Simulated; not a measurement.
Reaction (ligand exchange at the Se–C bond): `FC1([SeH])O[SiH2]1` + H₂Se → `[SeH][SeH]` + `FC1O[SiH2]1`

Gas-phase electronic energies from the program, PBE0-D4/def2-TZVP geometries. CCSD(T)/CBS adds triple-zeta CCSD(T) − MP2 to the extrapolated MP2 energy (def2 sets, frozen cores). DFT in def2-TZVPP. For Se outer-core shells are correlated without core-valence functions, which leaves a few kJ/mol of doubt a bond. Scalar relativity is left out up to krypton. Each species was taken in one conformer, which may not be the lowest.

| level | ΔE (kJ/mol) |
| --- | --- |
| r2SCAN-D4 | -40.4 |
| PBE0-D4 | -45.0 |
| B2PLYP | -44.6 |
| PBE | -45.9 |
| CCSD(T)/def2-TZVPP | -36.1 |
| SCS-MP2/def2-QZVPP | -40.2 |
| HF/CBS(def2) | -58.8 |
| CCSD/CBS(def2) | -42.8 |

(1) What does CCSD(T)/CBS give? (Best estimate.)

Largest T1 diagnostic among the species: 0.015.

Results:

(1) The calculation gave: -39.6 kJ/mol. The listed levels differ from it by -0.8, -5.4, -5.0, -6.3, 3.5, -0.6, -19.2, -3.2 kJ/mol.

The D4 term adds +5.3 kJ/mol with B3LYP and +2.9 kJ/mol with PBE0; it sums over pairs of atoms, weighted by their polarisabilities, and B3LYP, whose exchange is more repulsive, gets the larger term. In def2-TZVPP, CCSD(T) changes the Hartree–Fock value by +21.0 kJ/mol (the triples alone add +3.2 kJ/mol) and MP2 changes it by +23.5 kJ/mol.

B3LYP here is the variant with VWN-RPA as its local correlation; programs differ in this.

CCSD(T)/CBS has its own doubt, a few kJ/mol and more with outer-core shells, so smaller differences from it don't rank the levels.

Wall times of runs on species here (3 to 8 atoms): PBE0-D4/def2-TZVPP single point (4 runs), 0.56 to 3.3 s each on 2 to 4 threads; CCSD(T)/def2-QZVPP single point, 7.5 s on 2 threads; PBE0-D4/def2-TZVP relaxation (4 runs), 3.7 to 43 s each on 2 to 4 threads; CCSD(T)/def2-TZVPP single point (4 runs), 1.4 s to 2.8 min each on 2 to 4 threads. They ran on various AMD EPYC and Arm Neoverse processors. The hosts were shared, so the times are rough. The program was a development build.
